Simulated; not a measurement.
Consider the cleavage of the Al–Si bond: `[CH3][AlH][SiH2][SbH2]` + HCl → `[CH3][AlH][Cl]` + `[SiH3][SbH2]`.

Isolated molecules relaxed with PBE0-D4/def2-TZVP; ΔE leaves out vibrations. CBS: MP2 limit from def2 TZ/QZ plus the TZ coupled-cluster correction, frozen cores. This one scheme is used for every species. Functionals use def2-TZVPP. B3LYP here is the variant with VWN-RPA as its local correlation; programs differ in this. HSE06 is defined as in plane-wave codes. def2 core potentials past Kr. For Sb outer-core shells are correlated without core-valence functions, which leaves a few kJ/mol of doubt a bond. One conformer a species, not always the lowest.

```json
{"level": "LDA (SPW92)", "ΔE (kJ/mol)": "-115.4", "difference from CCSD(T)/CBS": "28.0"}
{"level": "PBE-D4", "ΔE (kJ/mol)": "-121.4", "difference from CCSD(T)/CBS": "22.0"}
{"level": "revPBE-D4", "ΔE (kJ/mol)": "-122.6", "difference from CCSD(T)/CBS": "20.8"}
{"level": "BLYP-D4", "ΔE (kJ/mol)": "-143.4", "difference from CCSD(T)/CBS": "0.0"}
{"level": "r2SCAN-D4", "ΔE (kJ/mol)": "-141.6", "difference from CCSD(T)/CBS": "1.8"}
{"level": "B97M-V", "ΔE (kJ/mol)": "-145.0", "difference from CCSD(T)/CBS": "-1.6"}
{"level": "PBE0-D4", "ΔE (kJ/mol)": "-131.0", "difference from CCSD(T)/CBS": "12.4"}
{"level": "B3LYP-D4", "ΔE (kJ/mol)": "-149.4", "difference from CCSD(T)/CBS": "-6.0"}
{"level": "r2SCANh-D4", "ΔE (kJ/mol)": "-143.2", "difference from CCSD(T)/CBS": "0.2"}
{"level": "r2SCAN0-D4", "ΔE (kJ/mol)": "-145.6", "difference from CCSD(T)/CBS": "-2.2"}
{"level": "BHLYP-D4", "ΔE (kJ/mol)": "-159.7", "difference from CCSD(T)/CBS": "-16.3"}
{"level": "ωB97X-V", "ΔE (kJ/mol)": "-152.6", "difference from CCSD(T)/CBS": "-9.2"}
{"level": "B2PLYP", "ΔE (kJ/mol)": "-158.3", "difference from CCSD(T)/CBS": "-14.9"}
{"level": "PBE", "ΔE (kJ/mol)": "-128.9", "difference from CCSD(T)/CBS": "14.5"}
{"level": "revPBE", "ΔE (kJ/mol)": "-135.3", "difference from CCSD(T)/CBS": "8.1"}
{"level": "BLYP", "ΔE (kJ/mol)": "-157.4", "difference from CCSD(T)/CBS": "-14.0"}
{"level": "r2SCAN", "ΔE (kJ/mol)": "-143.7", "difference from CCSD(T)/CBS": "-0.3"}
{"level": "PBE0", "ΔE (kJ/mol)": "-137.8", "difference from CCSD(T)/CBS": "5.6"}
{"level": "B3LYP", "ΔE (kJ/mol)": "-161.3", "difference from CCSD(T)/CBS": "-17.9"}
{"level": "r2SCANh", "ΔE (kJ/mol)": "-145.6", "difference from CCSD(T)/CBS": "-2.2"}
{"level": "r2SCAN0", "ΔE (kJ/mol)": "-148.3", "difference from CCSD(T)/CBS": "-4.9"}
{"level": "HSE06", "ΔE (kJ/mol)": "-137.5", "difference from CCSD(T)/CBS": "5.9"}
{"level": "BHLYP", "ΔE (kJ/mol)": "-172.4", "difference from CCSD(T)/CBS": "-29.0"}
{"level": "CAM-B3LYP", "ΔE (kJ/mol)": "-166.4", "difference from CCSD(T)/CBS": "-23.0"}
{"level": "LC-ωPBE", "ΔE (kJ/mol)": "-149.9", "difference from CCSD(T)/CBS": "-6.5"}
{"level": "HF/def2-SVP", "ΔE (kJ/mol)": "-199.5", "difference from CCSD(T)/CBS": "-56.1"}
{"level": "MP2/def2-SVP", "ΔE (kJ/mol)": "-161.1", "difference from CCSD(T)/CBS": "-17.7"}
{"level": "CCSD/def2-SVP", "ΔE (kJ/mol)": "-160.1", "difference from CCSD(T)/CBS": "-16.7"}
{"level": "CCSD(T)/def2-SVP", "ΔE (kJ/mol)": "-154.2", "difference from CCSD(T)/CBS": "-10.8"}
{"level": "HF/def2-TZVPP", "ΔE (kJ/mol)": "-196.1", "difference from CCSD(T)/CBS": "-52.7"}
{"level": "MP2/def2-TZVPP", "ΔE (kJ/mol)": "-149.5", "difference from CCSD(T)/CBS": "-6.1"}
{"level": "SCS-MP2/def2-TZVPP", "ΔE (kJ/mol)": "-156.8", "difference from CCSD(T)/CBS": "-13.4"}
{"level": "CCSD/def2-TZVPP", "ΔE (kJ/mol)": "-151.6", "difference from CCSD(T)/CBS": "-8.2"}
{"level": "CCSD(T)/def2-TZVPP", "ΔE (kJ/mol)": "-143.5", "difference from CCSD(T)/CBS": "-0.1"}
{"level": "HF/def2-QZVPP", "ΔE (kJ/mol)": "-196.6", "difference from CCSD(T)/CBS": "-53.2"}
{"level": "MP2/def2-QZVPP", "ΔE (kJ/mol)": "-149.7", "difference from CCSD(T)/CBS": "-6.3"}
{"level": "SCS-MP2/def2-QZVPP", "ΔE (kJ/mol)": "-157.6", "difference from CCSD(T)/CBS": "-14.2"}
{"level": "HF/CBS(def2)", "ΔE (kJ/mol)": "-196.6", "difference from CCSD(T)/CBS": "-53.2"}
{"level": "MP2/CBS(def2)", "ΔE (kJ/mol)": "-149.4", "difference from CCSD(T)/CBS": "-6.0"}
{"level": "CCSD/CBS(def2)", "ΔE (kJ/mol)": "-151.5", "difference from CCSD(T)/CBS": "-8.1"}
{"level": "CCSD(T)/CBS", "ΔE (kJ/mol)": "-143.4", "difference from CCSD(T)/CBS": "0"}
```

Largest T1 diagnostic among the species: 0.014.

From r2SCAN to r2SCAN0 (25 % exact exchange), in def2-TZVPP and without D4, ΔE moves by −4.6 kJ/mol. Leaving LDA and LC-ωPBE aside and taking each functional with its dispersion term where it has one, the values spread over 38.2 kJ/mol, from BHLYP-D4 to PBE-D4. LDA lies +13.5 kJ/mol from PBE without D4. The D4 term adds +11.9 kJ/mol with B3LYP and +6.8 kJ/mol with PBE0; it sums over pairs of atoms, weighted by their polarisabilities, and B3LYP, whose exchange is more repulsive, gets the larger term.

CCSD(T)/CBS has its own doubt, a few kJ/mol and more with outer-core shells, so smaller differences from it don't rank the levels.

Wall times of runs on species here (2 to 12 atoms): CCSD(T)/def2-SVP single point (4 runs), 0.1 to 8 s each; PBE-D4/def2-TZVPP single point (4 runs), 0.25 to 3.4 s each; B3LYP-D4/def2-TZVPP single point (4 runs), 0.25 to 7 s each; r2SCAN0-D4/def2-TZVPP single point (4 runs), 0.55 to 7 s each; PBE0-D4/def2-TZVP relaxation (4 runs), 0.65 to 34 s each; PBE0-D4/def2-TZVP vibrational analysis (4 runs), 1.5 s to 3.7 min each. They ran on 2 to 4 threads of Arm Neoverse V1 (where recorded). Some hosts were shared, and the program was a development build.
